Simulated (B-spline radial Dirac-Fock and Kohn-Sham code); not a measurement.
**Characteristic X-ray lines: Fr**

System: the Fr atom, configuration [Rn] 7s1.

Input of the calculation (task.json; shells as n, l, electrons):

```json
{"items": [{
  "Z": 87,
  "q": 0,
  "cfg": [[1, 0, 2], [2, 0, 2], [2, 1, 6], [3, 0, 2], [3, 1, 6], [3, 2, 10], [4, 0, 2], [4, 1, 6], [4, 2, 10], [4, 3, 14], [5, 0, 2], [5, 1, 6], [5, 2, 10], [6, 0, 2], [6, 1, 6], [7, 0, 1]],
  "A": 223,
  "rrms": 5.6951,
  "do": ["binding"],
  "screen": [7, 0]
}]}
```

Launch: `python xray_run.py task.json out`

These are calculated numbers from a radial B-spline solver; the model is Dirac-Fock energy differences between relaxed states, corrected for Breit and QED terms. A line energy is the difference of two single-hole energies; the list is a selection of electric-dipole transitions between resolved j subshells. No correlation.

```
        line  energy (eV)  wavelength (Å)  tabulated (eV)  difference (eV)
 Kβ2' (K-N3)     100282.9         0.12363        100296.0            -13.1
Kβ2'' (K-N2)     100114.9         0.12384        100131.0            -16.1
  Kβ1 (K-M3)      97460.7         0.12721         97474.0            -13.3
  Kβ3 (K-M2)      96802.0         0.12808         96815.0            -13.0
  Kα1 (K-L3)      86098.9         0.14400         86105.0             -6.1
  Kα2 (K-L2)      83223.7         0.14898         83231.0             -7.3
 Lγ4 (L1-O3)      18495.1         0.67036         18496.0             -0.9
 Lγ6 (L2-O4)      17839.3         0.69500         17839.0             +0.3
 Lγ3 (L1-N3)      17799.0         0.69658         17800.0             -1.0
 Lγ2 (L1-N2)      17631.0         0.70322         17635.0             -4.0
 Lγ1 (L2-N4)      17297.2         0.71679         17302.0             -4.8
 Lγ5 (L2-N1)      16743.8         0.74048         16751.0             -7.2
 Lβ3 (L1-M3)      14976.7         0.82785         14978.0             -1.3
 Lβ5 (L3-O5)      14969.1         0.82827               –                –
 Lβ7 (L3-O1)      14788.4         0.83839         14796.0             -7.6
 Lβ1 (L2-M4)      14768.7         0.83951         14770.0             -1.3
 Lβ2 (L3-N5)      14453.2         0.85783         14458.0             -4.8
Lβ15 (L3-N4)      14422.0         0.85969         14428.0             -6.0
 Lβ4 (L1-M2)      14318.1         0.86593         14319.0             -0.9
 Lβ6 (L3-N1)      13868.6         0.89399         13877.0             -8.4
  Lη (L2-M1)      13246.0         0.93602         13255.0             -9.0
 Lα1 (L3-M5)      12028.6          1.0307         12031.0             -2.4
 Lα2 (L3-M4)      11893.4          1.0425         11896.0             -2.6
  Lℓ (L3-M1)      10370.7          1.1955         10381.0            -10.3
  Mγ (M3-N5)       3091.5          4.0105          3089.0             +2.5
  Mβ (M4-N6)       2873.2          4.3151          2871.0             +2.2
 Mα1 (M5-N7)       2745.4          4.5160          2745.0             +0.4
 Mα2 (M5-N6)       2738.1          4.5282          2736.0             +2.1
 Mζ1 (M5-N3)       2155.4          5.7523          2160.0             -4.6
 Mζ2 (M4-N2)       2122.6          5.8413          2130.0             -7.4
```

The tabulated energies are for the element in its standard state (xraylib 4.2 line table). The largest relative deviation is 0.35 %.
